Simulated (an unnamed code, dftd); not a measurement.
Species: SiH2Cl, charge 0, doublet. SiH2Cl (SMILES [SiH2]Cl, doublet).
B3LYP-D3(BJ)/def2-TZVP minimum from the unnamed code:
```
Si
H 1 1.4844
H 1 1.4844 2 111.01
Cl 1 2.0680 2 108.33 3 118.83
```
Charge 0, spin multiplicity 2.

Quantity: enthalpy of formation at 298 K (by atomisation, with harmonic B3LYP-D3(BJ) thermal terms and the atoms' measured values of the G2/97 table; no spin-orbit terms), in kcal/mol. Radicals and triplets start from unrestricted determinants; spin-orbit coupling is neglected. Cores are frozen in correlated methods. Rows without X2C or -DK are non-relativistic. CBS(X,Y): correlation extrapolated as X^-3, Hartree-Fock from the larger set (Q,5: extrapolated as (X+1)exp(-9√X)). A bracket is a step between two methods taken in the basis named. Functionals run without relativity, which enters their misses. '+ core + X2C': CCSD(T) terms for core correlation (cc-pwCVTZ, 1s frozen past Ne) and scalar relativity (cc-pVTZ-DK). For partners of very few electrons the exact lower level stands in for a higher one.

```tsv
level	program	enthalpy of formation at 298 K (kcal/mol)	difference against the last row
PBE-D3(BJ)/def2-TZVPD	unnamed code + dftd3	4.6	-0.1
B3LYP-D4/def2-TZVPD	unnamed code + dftd4	5.3	0.6
PBE0/def2-TZVPD	unnamed code	7.0	2.3
CCSD(T)/cc-pV(D+d)Z	unnamed code	27.5	22.8
CCSDT(Q)/cc-pV(D+d)Z	unnamed code	27.3	22.6
CCSDT(Q)/cc-pV(T+d)Z	unnamed code	12.8	8.1
CCSD(T)/CBS(cc-pV(Q+d)Z,cc-pV(5+d)Z) + [CCSDT(Q) - CCSD(T)]/cc-pV(D+d)Z + core + X2C	unnamed code	4.5	-0.2
CCSD(T)/CBS(cc-pV(Q+d)Z,cc-pV(5+d)Z) + [CCSDT(Q) - CCSD(T)]/cc-pV(T+d)Z + core + X2C	unnamed code	4.7	0.0
```
